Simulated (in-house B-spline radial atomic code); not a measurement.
Checks on a self-consistent run for Db⁸⁺, [Rn] 5f10 9d1. Method: Dirac-Hartree-Fock, average of configuration, Fermi nucleus of rms radius 5.95995 fm. Calculated with a B-spline radial code for spherical atoms.

```json
{"orbital": "1s1/2", "q": "2", "ε (Eh)": "-5960.18670", "<1/r>": "159.103", "<r²>": "0.000175787", "small-component weight": "0.17484"}
{"orbital": "2s1/2", "q": "2", "ε (Eh)": "-1186.70291", "<1/r>": "41.6475", "<r²>": "0.00252687", "small-component weight": "0.042426"}
{"orbital": "2p1/2", "q": "2", "ε (Eh)": "-1149.70415", "<1/r>": "41.7849", "<r²>": "0.00167881", "small-component weight": "0.042773"}
{"orbital": "2p3/2", "q": "4", "ε (Eh)": "-871.25027", "<1/r>": "26.5984", "<r²>": "0.00282806", "small-component weight": "0.033828"}
{"orbital": "3s1/2", "q": "2", "ε (Eh)": "-319.54115", "<1/r>": "14.8416", "<r²>": "0.0165007", "small-component weight": "0.014827"}
{"orbital": "3p1/2", "q": "2", "ε (Eh)": "-302.40057", "<1/r>": "14.7817", "<r²>": "0.0145968", "small-component weight": "0.014832"}
{"orbital": "3p3/2", "q": "4", "ε (Eh)": "-235.54171", "<1/r>": "10.7558", "<r²>": "0.020556", "small-component weight": "0.012209"}
{"orbital": "3d3/2", "q": "4", "ε (Eh)": "-209.29465", "<1/r>": "10.636", "<r²>": "0.0152046", "small-component weight": "0.012063"}
{"orbital": "3d5/2", "q": "6", "ε (Eh)": "-197.06923", "<1/r>": "9.95341", "<r²>": "0.0167459", "small-component weight": "0.011468"}
{"orbital": "4s1/2", "q": "2", "ε (Eh)": "-93.49203", "<1/r>": "6.33929", "<r²>": "0.0746515", "small-component weight": "0.005631"}
{"orbital": "4p1/2", "q": "2", "ε (Eh)": "-85.36378", "<1/r>": "6.23801", "<r²>": "0.0732071", "small-component weight": "0.00554"}
{"orbital": "4p3/2", "q": "4", "ε (Eh)": "-66.61506", "<1/r>": "4.89709", "<r²>": "0.0973269", "small-component weight": "0.0045884"}
{"orbital": "4d3/2", "q": "4", "ε (Eh)": "-53.95544", "<1/r>": "4.71876", "<r²>": "0.0937649", "small-component weight": "0.0043476"}
{"orbital": "4d5/2", "q": "6", "ε (Eh)": "-50.71811", "<1/r>": "4.47702", "<r²>": "0.100954", "small-component weight": "0.004125"}
{"orbital": "5s1/2", "q": "2", "ε (Eh)": "-27.17074", "<1/r>": "2.87909", "<r²>": "0.299664", "small-component weight": "0.0019915"}
{"orbital": "5p1/2", "q": "2", "ε (Eh)": "-23.61597", "<1/r>": "2.77065", "<r²>": "0.315847", "small-component weight": "0.0018886"}
{"orbital": "5p3/2", "q": "4", "ε (Eh)": "-18.54199", "<1/r>": "2.27023", "<r²>": "0.414466", "small-component weight": "0.0015319"}
{"orbital": "4f5/2", "q": "6", "ε (Eh)": "-34.06940", "<1/r>": "4.23835", "<r²>": "0.0890964", "small-component weight": "0.0037522"}
{"orbital": "4f7/2", "q": "8", "ε (Eh)": "-33.15656", "<1/r>": "4.14825", "<r²>": "0.0923221", "small-component weight": "0.0036599"}
{"orbital": "5d3/2", "q": "4", "ε (Eh)": "-13.23582", "<1/r>": "2.06095", "<r²>": "0.482718", "small-component weight": "0.0013058"}
{"orbital": "5d5/2", "q": "6", "ε (Eh)": "-12.46461", "<1/r>": "1.96567", "<r²>": "0.51961", "small-component weight": "0.0012249"}
{"orbital": "6s1/2", "q": "2", "ε (Eh)": "-8.35030", "<1/r>": "1.30073", "<r²>": "1.24731", "small-component weight": "0.00059287"}
{"orbital": "6p1/2", "q": "2", "ε (Eh)": "-6.99085", "<1/r>": "1.21692", "<r²>": "1.40517", "small-component weight": "0.00053441"}
{"orbital": "6p3/2", "q": "4", "ε (Eh)": "-5.80842", "<1/r>": "1.01364", "<r²>": "1.85664", "small-component weight": "0.00041005"}
{"orbital": "5f5/2", "q": "4.2857", "ε (Eh)": "-6.38279", "<1/r>": "1.60134", "<r²>": "0.751153", "small-component weight": "0.00085477"}
{"orbital": "5f7/2", "q": "5.7143", "ε (Eh)": "-6.23849", "<1/r>": "1.56616", "<r²>": "0.780811", "small-component weight": "0.00082498"}
{"orbital": "9d3/2", "q": "0.4", "ε (Eh)": "-0.97918", "<1/r>": "0.205696", "<r²>": "49.1031", "small-component weight": "4.0196e-05"}
{"orbital": "9d5/2", "q": "0.6", "ε (Eh)": "-0.96566", "<1/r>": "0.202379", "<r²>": "50.5426", "small-component weight": "3.9231e-05"}
```

Electron-electron repulsion V_ee = 13358.4986 hartree.

Question: What total energy follows from the eigenvalues?

Answer: The eigenvalues count the repulsion twice, so E = Σqε - V_ee = -26319.167 - 13358.499 = -39677.665 hartree; the run printed -39677.665.

Question: Does the Dirac virial theorem hold?

Answer: For a point nucleus E = -2c²Σq·w, with w the small-component weight. Here Σq·w = 1.054 and c = 137.0360, so the ratio E/(-2c²Σq·w) is 1.002321; the finite nucleus accounts for the departure from 1.

Question: What diamagnetic shielding (Lamb formula) and susceptibility (Langevin formula) do the radii give?

Answer: σ = (α²/3)Σq<1/r> = 1010.62/(3·137.036²) = 17939 ppm, and χ = -0.79199×10⁻⁶·Σq<r²> = -64.61×10⁻⁶ cm³/mol with Σq<r²> = 81.581 bohr². Both are non-relativistic formulas without the paramagnetism of open shells; for so heavy an element the full relativistic shielding is larger by tens of per cent and can be twice as large.

The calculation behind this took 3 s on one thread (processor not recorded).
